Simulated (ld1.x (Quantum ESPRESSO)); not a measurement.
# silver: excitation energies, all-electron against PAW

| Property | Result |
| --- | --- |
| Element | Ag |
| Generator | ld1.x (Quantum ESPRESSO) 7.5 |
| Type | PAW |
| Functional | LDA (PZ) |
| Relativity | scalar-relativistic |
| Frozen core | [Ar] 3d10 4s2 |
| Valence charge | 17 |
| Reference configuration | 4p6 4d9 5s2 5p0 |
| Partial waves | 5s (bound): rcut 2.20, rcutus 2.55 bohr; 5s channel at 0.5 Ry: rcut 2.20, rcutus 2.55 bohr; 4p (bound): rcut 1.40, rcutus 1.48 bohr; 5p (bound, empty): rcut 1.40, rcutus 1.48 bohr; 4d (bound): rcut 1.30, rcutus 1.55 bohr; 4d channel at -0.25 Ry: rcut 1.30, rcutus 1.55 bohr |
| Local potential | all-electron potential smoothed inside 1.90 bohr (lloc = -1) |
| Core correction | a·sin(br)/r model core inside 1.45 bohr |
| Augmentation charge | BESSEL, radius 1.15 bohr |

Energies are relative to the spin-unpolarised reference configuration 4p6 4d9 5s2 5p0; without spin polarisation the order of configurations can differ from experiment. Spin-polarised rows fill each open shell by Hund’s rule, majority spin first.

```json
{"valence configuration": "4p6 4d10 5s1 5p0", "charge": "0", "ΔE all-electron (eV)": "-3.961", "error AE − PS (meV)": "+21"}
{"valence configuration": "4p6 4d10 5s0 5p0", "charge": "+1", "ΔE all-electron (eV)": "4.142", "error AE − PS (meV)": "+44"}
{"valence configuration": "4p6 4d9 5s0 5p0", "charge": "+2", "ΔE all-electron (eV)": "26.525", "error AE − PS (meV)": "+30"}
{"valence configuration": "4p6 4d9 5s1 5p0", "charge": "+1", "ΔE all-electron (eV)": "9.418", "error AE − PS (meV)": "+7.3"}
{"valence configuration": "4p5 4d10 5s1 5p0", "charge": "+1", "ΔE all-electron (eV)": "61.390", "error AE − PS (meV)": "-51"}
{"valence configuration": "4p6 4d9 5s1 5p1", "charge": "0", "ΔE all-electron (eV)": "4.611", "error AE − PS (meV)": "+9.0"}
{"valence configuration": "4p6 4d8 5s0 5p0", "charge": "+3", "ΔE all-electron (eV)": "62.958", "error AE − PS (meV)": "-12"}
{"valence configuration": "4p6 4d9 5s2 5p0 (spin-polarised)", "charge": "0", "ΔE all-electron (eV)": "-0.153", "error AE − PS (meV)": "-0.1"}
{"valence configuration": "4p6 4d10 5s1 5p0 (spin-polarised)", "charge": "0", "ΔE all-electron (eV)": "-4.110", "error AE − PS (meV)": "+25"}
```

The calculation behind this took 2.5 s of wall time on one thread (processor not recorded).
